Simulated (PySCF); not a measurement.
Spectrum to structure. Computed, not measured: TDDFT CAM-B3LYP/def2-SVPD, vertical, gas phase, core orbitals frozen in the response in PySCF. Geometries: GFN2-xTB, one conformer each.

```json
{"state": "S1", "λ (nm)": "216.8", "f": "0.0012"}
{"state": "S2", "λ (nm)": "201.0", "f": "0.041"}
{"state": "S3", "λ (nm)": "177.5", "f": "0.0054"}
{"state": "S4", "λ (nm)": "171.6", "f": "0.0087"}
{"state": "S5", "λ (nm)": "169.8", "f": "0.035"}
{"state": "S6", "λ (nm)": "168.9", "f": "0.0015"}
{"state": "S7", "λ (nm)": "158.2", "f": "0.019"}
{"state": "S8", "λ (nm)": "156.7", "f": "0.013"}
```

Orbital energies (eV): HOMO-3 -10.39, HOMO-2 -10.23, HOMO-1 -9.05, HOMO -7.91, LUMO 1.15, LUMO+1 1.44, LUMO+2 1.65.

Task: Which candidate is it?
A. `COC(C)(C)CS`
B. `O=S1(=O)C=CC=C1`
C. `C=C[Si@H](OCC)S`
D. `c1cc2sccc2o1`
E. `[Si@H](OC)(S)C=C`

Result: A. Its S1 lies at 5.72 eV; the nearest of the others has S1 at 6.10 eV. S1 is HOMO→LUMO (29%), HOMO→LUMO+1 (20%), HOMO→LUMO+4 (13%). Löwdin shares by element: HOMO sulfur 73%, carbon 10% or more, hydrogen 6% or more; LUMO carbon 30% or more, sulfur 15% (atoms not listed hold the other 55%). At the same level the other candidates give, for their lowest levels:
- `c1cc2sccc2o1`: 241 nm (f 0.269); 218 nm (f 0.106); 217 nm (f 0.000); 206 nm (f 0.000); 201 nm (f 0.013); T1 3.35 eV; HOMO -7.45, LUMO 0.38 eV
- `C=C[Si@H](S)OC`: 202 nm (f 0.069); 195 nm (f 0.004); 184 nm (f 0.009); 178 nm (f 0.109); 175 nm (f 0.084); T1 4.23 eV; HOMO -8.66, LUMO 0.39 eV
- `O=S1(=O)C=CC=C1`: 280 nm (f 0.028); 251 nm (f 0.000); 215 nm (f 0.062); 193 nm (f 0.005); 186 nm (f 0.026); T1 2.75 eV; HOMO -9.21, LUMO -1.48 eV
- `C=C[Si@@H](S)OCC`: 203 nm (f 0.062); 195 nm (f 0.002); 183 nm (f 0.018); 178 nm (f 0.119); 175 nm (f 0.075); T1 4.23 eV; HOMO -8.64, LUMO 0.42 eV

Conformer computed: `[CH3:1][O:2][C:3]([CH3:4])([CH3:5])[CH2:6][SH:7]`: C1–O2–C3–C4 -68°, O2–C3–C6–S7 -61°, H–S7–C6–C3 52°.
Triplets come from the Tamm–Dancoff approximation.

Time and hardware: 5 timed runs behind this (TDDFT CAM-B3LYP/def2-SVPD; inputs of 11 to 19 atoms) took 28 s to 2.5 min of wall time each (median 60 s), on one thread of Intel Xeon 6975P-C or Intel Xeon at 2.5 GHz (where recorded). Some hosts were shared with other jobs.
